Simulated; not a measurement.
# From GaH3(NH3) to C3H12GaN: predicting a member

On one N centre that keeps GaH3, n of the H ligands are replaced by CH3. The HOMO–LUMO gap y in eV at wB97X-V/def2-TZVPP. Shapes: PBE0-D4/def2-TZVP. Programs: an electronic-structure code.

| molecule | n | y (eV) |
| --- | --- | --- |
| GaH3(NH3) | 0 | 11.52 |
| CH8GaN | 1 | ? |
| C2H10GaN | 2 | 11.96 |
| C3H12GaN | 3 | 12.16 |

Task: Fit y = c + s·n to the known rows and predict CH8GaN.

Result: 
1. Means of the 3 rows: n = 1.66667, y = 11.880.
2. Σ(Δn)² = 4.6667, Σ(Δn·Δy) = 1, so the slope is 1/4.6667 = 0.21428.
3. Intercept: 11.880 − (0.21428) × 1.66667 = 11.523. The largest residual of the fit is 0.008.
4. CH8GaN: 11.523 + (0.21428) × 1 = 11.74 eV.

The run gave 11.75 eV, so the prediction is off by -0.01 eV, at the rounding of the table. The steps per swap are +0.23, +0.21, +0.20 eV. Other levels give for CH8GaN: SPW92/def2-TZVPP 5.28; BHLYP-D4/def2-TZVPP 9.27; PBE0-D4/def2-TZVPP 7.44 eV. Orbital gaps aren't excitation energies, and the LUMO depends on the basis. Relativity is left out for Ga.

Time and hardware: 16 timed runs behind this (inputs of 8 to 17 atoms) took 1.2 to 14 s of wall time each (median 3.7 s), on 2 to 8 threads of Arm Neoverse V1 (where recorded). Some hosts were shared, and the program was a development build.
